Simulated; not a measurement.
Molecular dynamics of ClH$_{3}$Sn

Input:

```yaml
crystal:
  periodic: [false, false, false]
  atoms:
    - { symbol: Sn, position_ang: [0.251459, 0.0, -0.449431] }
    - { symbol: Cl, position_ang: [1.31384, 0.0, 2.027952] }
    - { symbol: H, position_ang: [1.866068, 0.0, 0.394727] }
    - { symbol: H, position_ang: [-0.819385, 1.381396, -0.352424] }
    - { symbol: H, position_ang: [-0.819385, -1.381396, -0.352424] }
basis:
  gaussian: { orbitals: def2-SVP }
hamiltonian:
  xc: pbe
md:
  timestep: 0.5
  n_steps: 200
  ensemble: nve
  temperature: 100.0
  initial_velocities: maxwell_boltzmann
  seed: 2707
```

Run as:

```bash
$ dft run input.yaml --threads 1 --pin off --max-ram 2048MiB --backend cpu --events-out ev --progress --plain --runs-dir out
```

It starts at the highest image of a converged band, a first-order saddle point between two minima.

Output, in part (one step line in 3, the closing report, with atoms numbered from 0):

```
md step     0: t =     0.00 fs  T =   100.0 K  F+E_penalty+E_count = -18392.16408049 eV  E_kin = 0.038778 eV  conserved = -18392.12530249 eV  (25 SCF iters)
md step     3: t =     1.50 fs  T =    96.8 K  F+E_penalty+E_count = -18392.16283045 eV  E_kin = 0.037540 eV  conserved = -18392.12529028 eV  (27 SCF iters)
md step     6: t =     3.00 fs  T =    91.4 K  F+E_penalty+E_count = -18392.16072685 eV  E_kin = 0.035460 eV  conserved = -18392.12526642 eV  (27 SCF iters)
md step     9: t =     4.50 fs  T =    92.3 K  F+E_penalty+E_count = -18392.16103398 eV  E_kin = 0.035787 eV  conserved = -18392.12524648 eV  (27 SCF iters)
md step    12: t =     6.00 fs  T =   106.5 K  F+E_penalty+E_count = -18392.16653442 eV  E_kin = 0.041295 eV  conserved = -18392.12523945 eV  (26 SCF iters)
md step    15: t =     7.50 fs  T =   136.8 K  F+E_penalty+E_count = -18392.17827676 eV  E_kin = 0.053034 eV  conserved = -18392.12524273 eV  (26 SCF iters)
md step    18: t =     9.00 fs  T =   182.6 K  F+E_penalty+E_count = -18392.19603169 eV  E_kin = 0.070790 eV  conserved = -18392.12524170 eV  (25 SCF iters)
md step    21: t =    10.50 fs  T =   245.4 K  F+E_penalty+E_count = -18392.22035997 eV  E_kin = 0.095142 eV  conserved = -18392.12521773 eV  (26 SCF iters)
md step    24: t =    12.00 fs  T =   335.1 K  F+E_penalty+E_count = -18392.25509188 eV  E_kin = 0.129927 eV  conserved = -18392.12516468 eV  (26 SCF iters)
md step    27: t =    13.50 fs  T =   471.7 K  F+E_penalty+E_count = -18392.30801987 eV  E_kin = 0.182918 eV  conserved = -18392.12510160 eV  (26 SCF iters)
md step    30: t =    15.00 fs  T =   678.8 K  F+E_penalty+E_count = -18392.38830034 eV  E_kin = 0.263237 eV  conserved = -18392.12506325 eV  (26 SCF iters)
md step    33: t =    16.50 fs  T =   972.0 K  F+E_penalty+E_count = -18392.50198538 eV  E_kin = 0.376908 eV  conserved = -18392.12507710 eV  (26 SCF iters)
md step    36: t =    18.00 fs  T =  1350.4 K  F+E_penalty+E_count = -18392.64880385 eV  E_kin = 0.523650 eV  conserved = -18392.12515361 eV  (25 SCF iters)
md step    39: t =    19.50 fs  T =  1794.8 K  F+E_penalty+E_count = -18392.82129812 eV  E_kin = 0.695996 eV  conserved = -18392.12530198 eV  (25 SCF iters)
md step    42: t =    21.00 fs  T =  2266.7 K  F+E_penalty+E_count = -18393.00450810 eV  E_kin = 0.878990 eV  conserved = -18392.12551822 eV  (25 SCF iters)
md step    45: t =    22.50 fs  T =  2710.5 K  F+E_penalty+E_count = -18393.17683213 eV  E_kin = 1.051077 eV  conserved = -18392.12575472 eV  (24 SCF iters)
md step    48: t =    24.00 fs  T =  3066.6 K  F+E_penalty+E_count = -18393.31508612 eV  E_kin = 1.189151 eV  conserved = -18392.12593512 eV  (24 SCF iters)
md step    51: t =    25.50 fs  T =  3291.9 K  F+E_penalty+E_count = -18393.40252625 eV  E_kin = 1.276515 eV  conserved = -18392.12601090 eV  (25 SCF iters)
md step    54: t =    27.00 fs  T =  3373.1 K  F+E_penalty+E_count = -18393.43401678 eV  E_kin = 1.308028 eV  conserved = -18392.12598887 eV  (25 SCF iters)
md step    57: t =    28.50 fs  T =  3325.1 K  F+E_penalty+E_count = -18393.41532673 eV  E_kin = 1.289420 eV  conserved = -18392.12590700 eV  (26 SCF iters)
md step    60: t =    30.00 fs  T =  3178.9 K  F+E_penalty+E_count = -18393.35852952 eV  E_kin = 1.232721 eV  conserved = -18392.12580815 eV  (26 SCF iters)
md step    63: t =    31.50 fs  T =  2968.2 K  F+E_penalty+E_count = -18393.27672225 eV  E_kin = 1.150998 eV  conserved = -18392.12572470 eV  (26 SCF iters)
md step    66: t =    33.00 fs  T =  2719.2 K  F+E_penalty+E_count = -18393.18011253 eV  E_kin = 1.054449 eV  conserved = -18392.12566332 eV  (26 SCF iters)
md step    69: t =    34.50 fs  T =  2449.0 K  F+E_penalty+E_count = -18393.07526725 eV  E_kin = 0.949659 eV  conserved = -18392.12560851 eV  (26 SCF iters)
md step    72: t =    36.00 fs  T =  2171.7 K  F+E_penalty+E_count = -18392.96767344 eV  E_kin = 0.842147 eV  conserved = -18392.12552638 eV  (26 SCF iters)
md step    75: t =    37.50 fs  T =  1910.7 K  F+E_penalty+E_count = -18392.86634483 eV  E_kin = 0.740947 eV  conserved = -18392.12539824 eV  (26 SCF iters)
md step    78: t =    39.00 fs  T =  1705.8 K  F+E_penalty+E_count = -18392.78671488 eV  E_kin = 0.661474 eV  conserved = -18392.12524090 eV  (26 SCF iters)
md step    81: t =    40.50 fs  T =  1607.8 K  F+E_penalty+E_count = -18392.74859360 eV  E_kin = 0.623474 eV  conserved = -18392.12511922 eV  (26 SCF iters)
md step    84: t =    42.00 fs  T =  1656.4 K  F+E_penalty+E_count = -18392.76744078 eV  E_kin = 0.642317 eV  conserved = -18392.12512351 eV  (25 SCF iters)
md step    87: t =    43.50 fs  T =  1849.2 K  F+E_penalty+E_count = -18392.84239388 eV  E_kin = 0.717101 eV  conserved = -18392.12529317 eV  (25 SCF iters)
md step    90: t =    45.00 fs  T =  2128.3 K  F+E_penalty+E_count = -18392.95086531 eV  E_kin = 0.825303 eV  conserved = -18392.12556243 eV  (24 SCF iters)
md step    93: t =    46.50 fs  T =  2401.0 K  F+E_penalty+E_count = -18393.05687911 eV  E_kin = 0.931078 eV  conserved = -18392.12580150 eV  (24 SCF iters)
md step    96: t =    48.00 fs  T =  2584.3 K  F+E_penalty+E_count = -18393.12804589 eV  E_kin = 1.002125 eV  conserved = -18392.12592077 eV  (24 SCF iters)
md step    99: t =    49.50 fs  T =  2635.5 K  F+E_penalty+E_count = -18393.14790339 eV  E_kin = 1.021986 eV  conserved = -18392.12591765 eV  (25 SCF iters)
md step   102: t =    51.00 fs  T =  2555.7 K  F+E_penalty+E_count = -18393.11690718 eV  E_kin = 0.991068 eV  conserved = -18392.12583907 eV  (25 SCF iters)
md step   105: t =    52.50 fs  T =  2373.8 K  F+E_penalty+E_count = -18393.04626303 eV  E_kin = 0.920530 eV  conserved = -18392.12573261 eV  (25 SCF iters)
md step   108: t =    54.00 fs  T =  2129.3 K  F+E_penalty+E_count = -18392.95131869 eV  E_kin = 0.825700 eV  conserved = -18392.12561891 eV  (24 SCF iters)
md step   111: t =    55.50 fs  T =  1864.2 K  F+E_penalty+E_count = -18392.84838603 eV  E_kin = 0.722890 eV  conserved = -18392.12549584 eV  (24 SCF iters)
md step   114: t =    57.00 fs  T =  1623.2 K  F+E_penalty+E_count = -18392.75479555 eV  E_kin = 0.629437 eV  conserved = -18392.12535818 eV  (24 SCF iters)
md step   117: t =    58.50 fs  T =  1454.9 K  F+E_penalty+E_count = -18392.68941635 eV  E_kin = 0.564193 eV  conserved = -18392.12522306 eV  (23 SCF iters)
md step   120: t =    60.00 fs  T =  1405.1 K  F+E_penalty+E_count = -18392.67000905 eV  E_kin = 0.544863 eV  conserved = -18392.12514558 eV  (23 SCF iters)
md step   123: t =    61.50 fs  T =  1497.7 K  F+E_penalty+E_count = -18392.70595221 eV  E_kin = 0.580771 eV  conserved = -18392.12518077 eV  (23 SCF iters)
md step   126: t =    63.00 fs  T =  1718.0 K  F+E_penalty+E_count = -18392.79151676 eV  E_kin = 0.666192 eV  conserved = -18392.12532444 eV  (24 SCF iters)
md step   129: t =    64.50 fs  T =  2015.6 K  F+E_penalty+E_count = -18392.90712129 eV  E_kin = 0.781617 eV  conserved = -18392.12550458 eV  (24 SCF iters)
md step   132: t =    66.00 fs  T =  2329.5 K  F+E_penalty+E_count = -18393.02898030 eV  E_kin = 0.903337 eV  conserved = -18392.12564330 eV  (24 SCF iters)
md step   135: t =    67.50 fs  T =  2614.3 K  F+E_penalty+E_count = -18393.13946888 eV  E_kin = 1.013760 eV  conserved = -18392.12570876 eV  (23 SCF iters)
md step   138: t =    69.00 fs  T =  2850.7 K  F+E_penalty+E_count = -18393.23116087 eV  E_kin = 1.105440 eV  conserved = -18392.12572056 eV  (23 SCF iters)
md step   141: t =    70.50 fs  T =  3038.3 K  F+E_penalty+E_count = -18393.30391893 eV  E_kin = 1.178200 eV  conserved = -18392.12571892 eV  (23 SCF iters)
md step   144: t =    72.00 fs  T =  3180.1 K  F+E_penalty+E_count = -18393.35892201 eV  E_kin = 1.233185 eV  conserved = -18392.12573747 eV  (24 SCF iters)
md step   147: t =    73.50 fs  T =  3269.4 K  F+E_penalty+E_count = -18393.39360577 eV  E_kin = 1.267819 eV  conserved = -18392.12578679 eV  (24 SCF iters)
md step   150: t =    75.00 fs  T =  3286.3 K  F+E_penalty+E_count = -18393.40021773 eV  E_kin = 1.274375 eV  conserved = -18392.12584233 eV  (24 SCF iters)
md step   153: t =    76.50 fs  T =  3206.4 K  F+E_penalty+E_count = -18393.36924782 eV  E_kin = 1.243387 eV  conserved = -18392.12586099 eV  (24 SCF iters)
md step   156: t =    78.00 fs  T =  3016.3 K  F+E_penalty+E_count = -18393.29548242 eV  E_kin = 1.169666 eV  conserved = -18392.12581613 eV  (24 SCF iters)
md step   159: t =    79.50 fs  T =  2723.5 K  F+E_penalty+E_count = -18393.18183334 eV  E_kin = 1.056109 eV  conserved = -18392.12572419 eV  (24 SCF iters)
md step   162: t =    81.00 fs  T =  2353.4 K  F+E_penalty+E_count = -18393.03821486 eV  E_kin = 0.912609 eV  conserved = -18392.12560605 eV  (24 SCF iters)
md step   165: t =    82.50 fs  T =  1944.1 K  F+E_penalty+E_count = -18392.87934919 eV  E_kin = 0.753888 eV  conserved = -18392.12546136 eV  (26 SCF iters)
md step   168: t =    84.00 fs  T =  1545.5 K  F+E_penalty+E_count = -18392.72460220 eV  E_kin = 0.599306 eV  conserved = -18392.12529633 eV  (26 SCF iters)
md step   171: t =    85.50 fs  T =  1215.2 K  F+E_penalty+E_count = -18392.59637464 eV  E_kin = 0.471222 eV  conserved = -18392.12515274 eV  (26 SCF iters)
md step   174: t =    87.00 fs  T =  1003.9 K  F+E_penalty+E_count = -18392.51435831 eV  E_kin = 0.389287 eV  conserved = -18392.12507142 eV  (26 SCF iters)
md step   177: t =    88.50 fs  T =   940.6 K  F+E_penalty+E_count = -18392.48981587 eV  E_kin = 0.364750 eV  conserved = -18392.12506537 eV  (26 SCF iters)
md step   180: t =    90.00 fs  T =  1027.5 K  F+E_penalty+E_count = -18392.52357897 eV  E_kin = 0.398456 eV  conserved = -18392.12512247 eV  (26 SCF iters)
md step   183: t =    91.50 fs  T =  1243.7 K  F+E_penalty+E_count = -18392.60750068 eV  E_kin = 0.482280 eV  conserved = -18392.12522087 eV  (26 SCF iters)
md step   186: t =    93.00 fs  T =  1553.0 K  F+E_penalty+E_count = -18392.72755800 eV  E_kin = 0.602223 eV  conserved = -18392.12533477 eV  (26 SCF iters)
md step   189: t =    94.50 fs  T =  1914.2 K  F+E_penalty+E_count = -18392.86771394 eV  E_kin = 0.742276 eV  conserved = -18392.12543759 eV  (26 SCF iters)
md step   192: t =    96.00 fs  T =  2290.2 K  F+E_penalty+E_count = -18393.01361774 eV  E_kin = 0.888096 eV  conserved = -18392.12552199 eV  (26 SCF iters)
md step   195: t =    97.50 fs  T =  2650.9 K  F+E_penalty+E_count = -18393.15356545 eV  E_kin = 1.027948 eV  conserved = -18392.12561715 eV  (23 SCF iters)
md step   198: t =    99.00 fs  T =  2963.4 K  F+E_penalty+E_count = -18393.27489763 eV  E_kin = 1.149144 eV  conserved = -18392.12575354 eV  (25 SCF iters)
md step   200: t =   100.00 fs  T =  3123.7 K  F+E_penalty+E_count = -18393.33714746 eV  E_kin = 1.211296 eV  conserved = -18392.12585188 eV  (24 SCF iters)
Total energy: -18393.33718344 eV, -675.9426740395 hartree
Atom 0 at     0.251980     0.000112    -0.416829 Å, force     0.905177     0.140003     1.231930 eV/Å
Atom 1 at     1.296489    -0.000699     1.991267 Å, force    -1.005200     0.000750    -1.695493 eV/Å
Atom 2 at     1.712593    -0.018605    -1.286933 Å, force     0.367410    -0.005578    -0.246504 eV/Å
Atom 3 at    -0.450307     1.585031    -0.792449 Å, force    -0.108519    -0.653980     0.370098 eV/Å
Atom 4 at    -0.486087    -1.555017    -0.780046 Å, force    -0.158868     0.518805     0.339968 eV/Å
Dipole moment:    -0.373157    -0.003056    -0.590693 e Å
```

The run went to its last step. The conserved energy stayed within 0.15 meV per atom of its start (net change -0.11 meV per atom), so the integration is sound. The kinetic energy rose, since the run started high on the potential surface and went downhill. A run of 0.1 ps of so small a system gives no equilibrium averages. The orbitals stay closed-shell, which can raise the energy where a bond breaks towards radicals; this wasn't checked here.

Between its relaxed ends the band would form Cl2–H3 and break Sn1–H3. These pairs go: Cl2–H3 1.72 → 3.30 Å, Sn1–H3 1.82 → 1.70 Å. In the last frame they stand as before the step (other bonds may differ from the relaxed reactants and products). It ends as one piece, ClH3Sn. Pairs count as bonded within 1.25 times the sum of covalent radii (0.12 Å more for H–H).

Last frame:

```xyz
5
Properties=species:S:1:pos:R:3
Sn 0.252 0.000 -0.417
Cl 1.296 -0.001 1.991
H 1.713 -0.019 -1.287
H -0.450 1.585 -0.792
H -0.486 -1.555 -0.780
```

Time of the run: 2.3 min on 1 thread of Intel(R) Xeon(R) Platinum 8488C (Sapphire Rapids) (shared host), peak memory 0.11 GiB.
